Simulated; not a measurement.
Total energies of `COB(N)N`.

```xyz
12

C    -1.260   -0.753   -1.071
O    -0.666    0.450   -0.672
B     0.348    0.463    0.265
N     0.829   -0.733    0.862
N     0.877    1.735    0.593
H    -2.027   -0.526   -1.813
H    -0.533   -1.435   -1.531
H    -1.742   -1.270   -0.231
H     1.565   -0.745    1.543
H     0.471   -1.642    0.642
H     0.524    2.568    0.159
H     1.612    1.889    1.255
```

Charge 0, multiplicity 1. Geometry: relaxed with PBE0-D4/def2-TZVP. It is one conformer, not always the lowest. Basis def2-TZVPP.

RPA on PBE orbitals: Hartree–Fock energy of these orbitals -250.57908 Eh, correlation -1.49788 Eh (frozen core).

```csv
functional,energy without D4 (Eh),D4 term (kJ/mol)
revPBE,-252.04328,-66.2
CAM-B3LYP,-252.02410,-15.6
```

**Question.** Give the same for LDA (SPW92), PBE, BLYP, r2SCAN, B97M-V, PBE0, B3LYP, r2SCANh, r2SCAN0, HSE06 (plane-wave form), BHLYP, LC-ωPBE, ωB97X-V, ωB97M-V, B2PLYP, PBE-QIDH. (Best estimate.)

**Answer.** The calculation gave: 
```csv
functional,energy without D4 (Eh),D4 term (kJ/mol)
LDA (SPW92),-250.02465,–
PBE,-251.81454,-18.8
BLYP,-252.04270,-42.4
r2SCAN,-251.98918,-4.8
B97M-V,-252.09944,–
PBE0,-251.83683,-15.7
B3LYP,-252.14319,-30.0
r2SCANh,-251.97745,-5.0
r2SCAN0,-251.96084,-5.5
HSE06 (plane-wave form),-251.82345,-14.5
BHLYP,-251.99511,-20.4
LC-ωPBE,-251.97754,–
ωB97X-V,-252.05168,–
ωB97M-V,-252.02987,–
B2PLYP,-251.93284,–
PBE-QIDH,-251.80451,–
```

B3LYP takes the VWN-RPA correlation (the form of Gaussian; ORCA's B3LYP/G). HSE06 is the plane-wave form, built on full-range PBE exchange. The double hybrids freeze the cores in their second-order part.

LC-ωPBE has ω = 0.4 bohr⁻¹.

Wall times of runs on this molecule (12 atoms): LC-wPBE/def2-TZVPP single point, 1.9 s; PBE0-D4/def2-TZVPP single point, 1.9 s; wB97X-V/def2-TZVPP single point, 6 s; wB97M-V/def2-TZVPP single point, 8.5 s; PBE0-D4/def2-TZVP relaxation, 20 s; PBE0-D4/def2-TZVP vibrational analysis, 1.8 min. They ran on 4 threads of Arm Neoverse V2. The hosts were shared, and the program was a development build.
